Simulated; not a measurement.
The tennessine anion Ts- inside a hard spherical wall (all orbitals vanish at R), configuration held at [Rn] 5f14 6d10 7s2 7p6 and not refilled when levels cross. Method: scalar-relativistic Kohn-Sham, LDA (Slater exchange, Perdew-Wang correlation), spin-polarised, spherical densities, finite nucleus; Fermi nuclear charge, rms radius 6.13 fm (estimated from 0.836 A^(1/3) + 0.57 fm); computed with a radial shooting solver on a logarithmic mesh with Libxc functionals. Eigenvalues in eV for spin up, with the zero of energy where the potential of the charges vanishes at infinity; a dash marks a level that is unbound or too diffuse for the functional's potential to be trusted. A positive occupied level is held by the wall or, in an anion where self-interaction has pushed it up, behind a barrier. The pressure on the wall is -dE/dV.

\begin{tabular}{lrrrrrrrrr}
R (bohr) & E (hartree) & kinetic (hartree) & e(6p) & e(6d) & e(7s) & e(7p) & e(7d, empty) & e(6f, empty) & pressure (GPa) \\ \hline
15 & -52863.5003 & 73019.317 & -96.423 & -24.443 & -18.006 & -0.160 & 3.930 & 4.918 & 0.000344 \\
10 & -52863.4979 & 73019.335 & -96.233 & -24.255 & -17.825 & -0.005 & 5.947 & 8.369 & 0.0508 \\
7 & -52863.4600 & 73019.552 & -94.946 & -22.992 & -16.646 & 1.043 & 9.433 & 13.450 & 1.92 \\
3.5 & -52861.1244 & 73029.814 & -78.071 & -7.256 & -2.144 & 20.041 & 44.415 & 38.521 & 674 \\
3 & -52858.2400 & 73042.133 & -67.557 & 2.352 & 8.175 & 35.763 & 69.565 & 52.356 & 2320 \\
2.5 & -52850.3228 & 73074.499 & -48.052 & 21.256 & 31.637 & 71.455 & 121.35 & 79.199 & 9760 \\
1.5 & -52722.7213 & 73513.530 & 95.942 & 197.71 & 318.70 & 454.21 & 580.14 & 316.11 & 421000 \\
\end{tabular}

Run times: 7 timed runs behind this took 0.42 to 0.48 s of wall time each (median 0.45 s), on one thread (processor not recorded).
